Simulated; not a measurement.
Task: Fl I, 114 electrons, occupied as [Rn] 5f14 6d10 7s2 7p2 (a chosen configuration; the ground configuration is not known). Calculated with a radial shooting solver on a logarithmic mesh with Libxc functionals: scalar-relativistic Kohn-Sham, SCAN, spin-unpolarised, spherical densities, finite nucleus; meta-GGA in the generalised Kohn-Sham scheme; Fermi nuclear charge, rms radius 6.1 fm (estimated from 0.836 A^(1/3) + 0.57 fm). Some entries of the table are withheld. Estimate them.

orbital  occ.  eigenvalue (eV)  <r^2> (bohr^2)  <r> (bohr)
1s          2        -202018.3       0.0001318         (1)
2s          2        -41550.60        0.001909     0.03977
2p          6        -30789.80        0.002034     0.04059
3s          2        -11206.96         0.01248      0.1041
3p          6        -8338.643         0.01525      0.1144
3d         10        -6658.756         0.01311      0.1060
4s          2        -3241.896         0.05573      0.2221
4p          6        -2313.865         0.07143         (2)
4d         10        -1672.561         0.07727      0.2594
4f         14        -1087.568         0.06962      0.2459
5s          2              (3)          0.2143      0.4379
5p          6        -549.2242          0.2890      0.5078
5d         10        -313.4125          0.3685      0.5708
6s          2        -161.5802          0.8748      0.8865
5f         14         -98.9716          0.5231      0.6719
6p          6         -77.7277           1.373       1.109
6d         10         -17.3665             (4)       1.547
7s          2         -15.6362             (5)       2.201
7p          2          -3.3891           14.07       3.483

Result: 
(1) 1s <r> (bohr): 0.009467
(2) 4p <r> (bohr): 0.2508
(3) 5s eigenvalue (eV): -857.9346
(4) 6d <r^2> (bohr^2): 2.755
(5) 7s <r^2> (bohr^2): 5.470

Timing: the calculation behind this needed 0.24 s of wall time on one thread (processor not recorded).
